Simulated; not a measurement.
Results of a calculation; reference values are marked as such.
Problem. The mean radii <r> (bohr) of the occupied orbitals of an atom or ion are listed with their occupations. Level of theory: scalar-relativistic Kohn-Sham, B86b exchange with PBE correlation, spin-unpolarised, spherical densities, finite nucleus; Fermi nuclear charge, rms radius of each element as measured or else 0.836 A^(1/3) + 0.57 fm (a radial shooting solver on a logarithmic mesh with Libxc functionals).

orbital  occ.      <r>
1s          2  0.01433
2s          2  0.06021
2p          6  0.05562
3s          2   0.1553
3p          6   0.1588
3d         10   0.1442
4s          2   0.3378
4p          6   0.3624
4d         10   0.3772
4f         14   0.3786
5s          2   0.7136
5p          6   0.8027
5d         10   0.9523
6p          6    1.826
7p          2    3.868

Name the element and its charge.

Solution. Z = 89, actinium, charge +3: Ac3+ in [Xe] 4f14 5d10 6p6 7p2. The 1s radius gives Z: for a bare nucleus <r> = (2 gamma + 1)/(2Z) with gamma = sqrt(1 - (Z/c)^2), 0.01416 bohr for Z = 89, and screening makes it slightly larger (0.01433 here). The occupations add up to 86, and the charge is Z minus that.

The run behind this took 0.23 s of wall time on one thread (processor not recorded).
